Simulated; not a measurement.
`CC(F)[SiH2]F` + `[CH3][SnH]([OH])[SH]` → `C[O][SnH]([CH3])[SH]` + `FC[SiH2]F`  (substitution at a C–C bond)

Program: an electronic-structure code. Geometries: PBE0-D4/def2-TZVP. ΔE: electronic, gas phase. CCSD(T)/CBS adds triple-zeta CCSD(T) − MP2 to the extrapolated MP2 energy (def2 sets, frozen cores). DFT in def2-TZVPP. B3LYP here is the variant with VWN-RPA as its local correlation; programs differ in this. def2 core potentials past Kr. For Sn outer-core shells are correlated without core-valence functions, which leaves a few kJ/mol of doubt a bond. One conformer a species, not always the lowest.

| level | ΔE (kcal/mol) | difference from CCSD(T)/CBS |
| --- | --- | --- |
| PBE-D4 | 16.6 | -0.6 |
| r2SCAN-D4 | 17.3 | 0.1 |
| PBE0-D4 | 17.0 | -0.2 |
| B3LYP-D4 | 15.7 | -1.5 |
| ωB97X-V | 16.5 | -0.7 |
| ωB97M-V | 17.2 | 0.0 |
| B2PLYP | 16.5 | -0.7 |
| PBE | 16.8 | -0.4 |
| r2SCAN | 17.3 | 0.1 |
| PBE0 | 17.2 | 0.0 |
| B3LYP | 15.9 | -1.3 |
| HF/def2-TZVPP | 15.1 | -2.1 |
| MP2/def2-TZVPP | 17.8 | 0.6 |
| SCS-MP2/def2-TZVPP | 16.7 | -0.5 |
| CCSD/def2-TZVPP | 16.7 | -0.5 |
| CCSD(T)/def2-TZVPP | 16.8 | -0.4 |
| HF/def2-QZVPP | 15.0 | -2.2 |
| MP2/def2-QZVPP | 18.0 | 0.8 |
| SCS-MP2/def2-QZVPP | 16.9 | -0.3 |
| HF/CBS(def2) | 15.0 | -2.2 |
| MP2/CBS(def2) | 18.2 | 1.0 |
| CCSD/CBS(def2) | 17.1 | -0.1 |
| CCSD(T)/CBS | 17.2 | 0 |

Largest T1 diagnostic among the species: 0.013.

In def2-TZVPP, CCSD(T) changes the Hartree–Fock value by +1.7 kcal/mol (the triples alone add +0.1 kcal/mol) and MP2 changes it by +2.8 kcal/mol.

CCSD(T)/CBS has its own doubt, a few kJ/mol and more with outer-core shells, so smaller differences from it don't rank the levels.

Wall times of runs on species here (8 to 13 atoms): PBE-D4/def2-TZVPP single point (4 runs), 2 to 4.1 s each on 2 to 4 threads, plus one NVIDIA H100 GPU for one of the runs; PBE0-D4/def2-TZVP vibrational analysis (2 runs), 1.7 to 3.1 min each on 2 to 4 threads. They ran on various AMD EPYC, Arm Neoverse and Intel Xeon processors. The hosts and some GPUs were shared, so the times are rough. The program was a development build.
